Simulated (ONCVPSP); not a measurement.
**U ONCV: all-electron and pseudo phase curves**

ONCVPSP 4.0.1 input, shortened (lines: element, Z, core and valence counts, functional; n l f; lmax; l rc ep ncon nbas qcut; lloc lpopt rc5 dvloc0; l nproj debl; icmod fcfact rcfact), LDA (Perdew-Wang 92), fully relativistic:

```
  U 92.00   13    5  -001012      upf
    1    0    2.00
    2    0    2.00
    2    1    6.00
    3    0    2.00
    3    1    6.00
    3    2   10.00
    4    0    2.00
    4    1    6.00
    4    2   10.00
    4    3   14.00
    5    0    2.00
    5    1    6.00
    5    2   10.00
    5    3    3.00
    6    0    2.00
    6    1    6.00
    6    2    1.00
    7    0    2.00
    3
    0    2.00    0.00    3    8    4.70
    1    1.70    0.00    4    8    4.00
    2    2.65    0.00    4    8    3.20
    3    1.75    0.00    4    8    9.50
    4    2    1.20    6.00
    0    2    3.40
    1    2    2.50
    2    1    2.60
    3    2    0.60
    0    0.00    0.00
```

Open shells are filled in proportion to 2j + 1.

The phase is arctan(r·R′/R) of the radial function R(r), unwrapped; energies in Ha, scanned from -3 to 5 Ha. A pole is an energy at which the radial function vanishes at the test radius. The pseudo phase is shifted by a multiple of π to meet the all-electron one at the reference energy, and phase errors are pseudo minus all-electron; the curves can meet again beyond the range given. Levels narrower than the energy grid can be missing from the lists of poles.

| channel | radius (bohr) | reference energy (Ha) | poles, all-electron | poles, pseudo | unbroken range about the reference energy with phases within 0.05 rad | phase error 1 Ha above the reference energy (rad) |
| --- | --- | --- | --- | --- | --- | --- |
| s | 2.03 | -0.16 | -1.10 | -1.10, 3.92 | below 1.7 | -0.001 |
| p3/2 | 1.73 | -0.78 | 2.38 | 2.37 | below 4.6 | -0.000 |
| p1/2 | 1.73 | -1.11 | 1.14 | 1.14 | below 4.6 | -0.000 |
| d5/2 | 2.69 | -0.08 | 0.81, 4.87 | 0.74, 2.83 | below 1.1 | -0.029 |
| d3/2 | 2.69 | -0.10 | 0.71, 4.70 | 0.67, 2.96 | below 1.1 | -0.024 |
| f7/2 | 1.78 | -0.11 | 0.64 | 0.64 | the whole range | +0.000 |
| f5/2 | 1.78 | -0.14 | 0.57 | 0.57 | the whole range | +0.000 |

Note: no bound ghost flagged; GHOST(+) flagged for s at 111.0 eV.

Phases in the f7/2 channel:

| E (Ha) | all-electron | pseudo |
| --- | --- | --- |
| -2.98 | 1.263 | 1.263 |
| -2.76 | 1.245 | 1.246 |
| -2.54 | 1.224 | 1.224 |
| -2.32 | 1.199 | 1.199 |
| -2.10 | 1.167 | 1.167 |
| -1.88 | 1.126 | 1.126 |
| -1.66 | 1.072 | 1.072 |
| -1.44 | 0.995 | 0.995 |
| -1.22 | 0.879 | 0.879 |
| -1.00 | 0.688 | 0.688 |
| -0.78 | 0.345 | 0.345 |
| -0.56 | -0.217 | -0.217 |
| -0.34 | -0.782 | -0.782 |
| -0.12 | -1.131 | -1.131 |
| 0.10 | -1.328 | -1.328 |
| 0.32 | -1.452 | -1.452 |
| 0.54 | -1.538 | -1.538 |
| 0.76 | -1.605 | -1.605 |
| 0.98 | -1.663 | -1.663 |
| 1.20 | -1.716 | -1.716 |
| 1.42 | -1.768 | -1.768 |
| 1.64 | -1.825 | -1.825 |
| 1.86 | -1.891 | -1.890 |
| 2.08 | -1.971 | -1.971 |
| 2.30 | -2.078 | -2.077 |
| 2.52 | -2.228 | -2.226 |
| 2.74 | -2.454 | -2.449 |
| 2.96 | -2.794 | -2.784 |
| 3.18 | -3.233 | -3.219 |
| 3.40 | -3.645 | -3.631 |
| 3.62 | -3.938 | -3.926 |
| 3.84 | -4.130 | -4.120 |
| 4.06 | -4.256 | -4.248 |
| 4.28 | -4.345 | -4.338 |
| 4.50 | -4.411 | -4.404 |
| 4.72 | -4.460 | -4.454 |
| 4.94 | -4.500 | -4.494 |

The phases are scanned on a grid, which can step over a narrow ghost, so a range of agreement may be shorter than given.

The ONCVPSP run behind this took 8.7 s (wall time) on one thread (processor not recorded).
